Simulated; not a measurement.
Reactions of C₂H₁₀ClNSi₂, SMILES `CN(C)[SiH]([SiH3])Cl`.

Computed with an electronic-structure code on PBE0-D4/def2-TZVP structures; ΔE is electronic, products minus reactants. CCSD(T)/CBS is the MP2 limit (def2-TZVPP, def2-QZVPP) plus CCSD(T) − MP2 in def2-TZVPP, frozen cores. This one scheme is used for every species, atoms too. DFT in def2-TZVPP. No spin–orbit coupling; open shells (•) take unrestricted orbitals. Spin–orbit coupling would lower the free atoms: a little for C, Cl, Si. Each species was taken in one conformer, which may not be the lowest.

```
                                                        reaction  CCSD(T)/CBS(def2) (kJ/mol)
`CN(C)[SiH]([SiH3])Cl` → `[CH2]` (triplet) + `CN[SiH]([SiH3])Cl`                         410
              `CN(C)[SiH]([SiH3])Cl` → `[SiH3][SiH2]Cl` + `C=NC`                           ?
 `CN(C)[SiH]([SiH3])Cl` + `CCCN` → `CCCNC` + `CN[SiH]([SiH3])Cl`                           3
   `CN(C)[SiH]([SiH3])Cl` + CH₃NH₂ → `CN[SiH]([SiH3])Cl` + `CNC`                           2
              `CN(C)[SiH]([SiH3])Cl` → `CN(C)[SiH3]` + `[SiH]Cl`                           ?
        `CN(C)[SiH]([SiH3])Cl` → 2 C• + Cl• + 10 H• + N• + 2 Si•                        5536
```

Q: Fill in the missing values. (Estimate.)

A: Computed: `CN(C)[SiH]([SiH3])Cl` → `[SiH3][SiH2]Cl` + `C=NC`: +177.7 kJ/mol; `CN(C)[SiH]([SiH3])Cl` → `CN(C)[SiH3]` + `[SiH]Cl`: +218.9 kJ/mol.

Largest T1 diagnostic: 0.013, for `[SiH]Cl`.

Wall times of runs on species here (3 to 16 atoms): PBE0-D4/def2-TZVPP single point (11 runs), 0.5 to 10 s each; PBE0-D4/def2-TZVP vibrational analysis (10 runs), 1.9 s to 9.1 min each. They ran on 2 to 8 threads of various AMD EPYC, Arm Neoverse and Intel Xeon processors (where recorded). Some hosts were shared with other jobs. The program was a development build.
